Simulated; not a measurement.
Harmonic frequencies (cm⁻¹) at PBE0-D4/def2-TZVP from the program: 68, 222, 248, 256, 440, 532, 657, 910, 997, 1120, 1129, 1238, 1362, 1405, 1467, 1478, 2152, 3047, 3103, 3127, 3154.

Task: Which molecule is it?
A. `N[SiH](F)[SeH]`
B. `CC(F)[TeH]`
C. `OCB(F)S`
D. `NB/N=C/O`

Result: B.

Wall-clock times of runs on species here: PBE0-D4/def2-TZVP vibrational analysis (4 runs), 99 s to 3.1 min each. They ran on 2 to 4 threads of Arm Neoverse V1 or virtual AMD Turin (where recorded). Some shared hosts; development build.
